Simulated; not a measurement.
Md+, 100 electrons, occupied as [Rn] 5f12 7s1 7p1 (not the ground configuration). Method: scalar-relativistic Kohn-Sham, LDA (Slater exchange, Perdew-Wang correlation), spin-polarised, spherical densities, finite nucleus; open shells are filled with parallel spins first (spin-orbit coupling, left out, can overturn this in heavy ions); Fermi nuclear charge, rms radius 5.89 fm (estimated from 0.836 A^(1/3) + 0.57 fm); computed with a radial shooting solver on a logarithmic mesh with Libxc functionals.

Radial electron density D(r) = 4 pi r^2 rho(r):

```
   r/bohr * D(r) (the largest magnitude, 203, reaches the edge; | marks zero)
 0.003003 |                            *
 0.003524 |                               *
 0.004135 |                                   *
 0.004891 |                                     *
  0.00574 |                                       *
  0.00679 |                                        *
 0.007968 |                                       *
 0.009351 |                                      *
  0.01106 |                                    *
  0.01298 |                                   *
  0.01536 |                                  *
  0.01802 |                                    *
  0.02115 |                                        *
  0.02502 |                                             *
  0.02936 |                                                   *
  0.03473 |                                                      *
  0.04075 |                                                     *
  0.04821 |                                                 *
  0.05657 |                                             *
  0.06639 |                                           *
  0.07853 |                                              *
  0.09216 |                                                   *
    0.109 |                                                     *
   0.1279 |                                                *
   0.1501 |                                       *
   0.1776 |                                  *
   0.2084 |                                    *
   0.2465 |                                        *
   0.2893 |                                     *
   0.3422 |                           *
   0.4016 |                  *
   0.4713 |              *
   0.5575 |              *
   0.6542 |             *
   0.7739 |          *
   0.9082 |       *
    1.066 |     *
    1.261 |    *
     1.48 |  *
     1.75 | *
    2.054 |*
     2.41 |*
    2.851 *
    3.346 *
    3.958 *
    4.645 *
    5.494 *
    6.448 *
    7.566 *
    8.951 *
     10.5 *
```

D(r) has 5 maxima, at r = 0.00701, 0.0367, 0.105, 0.251, 0.553 bohr, and minima at 0.0148, 0.0653, 0.182, 0.523 bohr, inside which lie 1.80, 10.74, 30.34, 64.07 electrons.

Timing: the calculation behind this took 0.34 s of wall time on one thread (processor not recorded).
